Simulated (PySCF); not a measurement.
# Dipole polarisabilities along the noble gases

Calculated with PySCF 2.14 for the ground configurations, without spin-orbit coupling: coupled response for Hartree-Fock and DFT, finite fields for MP2 and CCSD(T), with He nothing; Ne 1s2; Ar [Ne]; Kr [Ar] 3d10; Xe 4s2 4p6 4d10; Rn 5s2 5p6 5d10 frozen. Mean α in bohr³, C₆ of like pairs in atomic units.

| species | α UHF | α PBE | α PBE0 | α MP2 | α CCSD(T) | α recommended (Schwerdtfeger and Nagle) | C₆ UHF | C₆ PBE | C₆ PBE0 |
| --- | --- | --- | --- | --- | --- | --- | --- | --- | --- |
| He 1s2 (def2-QZVPPD, non-relativistic) | 1.318 | 1.550 | 1.475 | 1.347 | 1.372 | 1.384 | 1.369 | 1.697 | 1.590 |
| Ne [Ne] (def2-QZVPPD, non-relativistic) | 2.365 | 3.007 | 2.776 | 2.671 | 2.639 | 2.661 | 5.475 | 7.333 | 6.652 |
| Ar [Ar] (def2-QZVPPD, non-relativistic) | 10.75 | 11.87 | 11.39 | 11.04 | 11.00 | 11.083 ± 0.007 | 61.97 | 69.75 | 66.33 |
| Kr [Kr] (def2-QZVPPD, non-relativistic) | 16.47 | 18.00 | 17.29 | 16.80 | 16.77 | 16.78 ± 0.02 | 127.0 | 140.9 | 134.3 |
| Xe [Xe] (def2-QZVPPD with the def2 core potential (28 electrons), ECP) | 26.78 | 28.92 | 27.84 | 27.16 | 27.11 | 27.32 ± 0.2 | 283.4 | 309.7 | 296.2 |
| Rn [Rn] (def2-QZVPPD with the def2 core potential (60 electrons), ECP) | 32.85 | 35.73 | 34.32 | 33.46 | 33.42 | 35 ± 2 | 400.8 | 442.0 | 421.9 |

Hartree-Fock lacks correlation. PBE lies above the recommended values here, as self-interaction makes its density too diffuse. MP2 and CCSD(T) carry the error of the frozen core. All values carry a basis error.
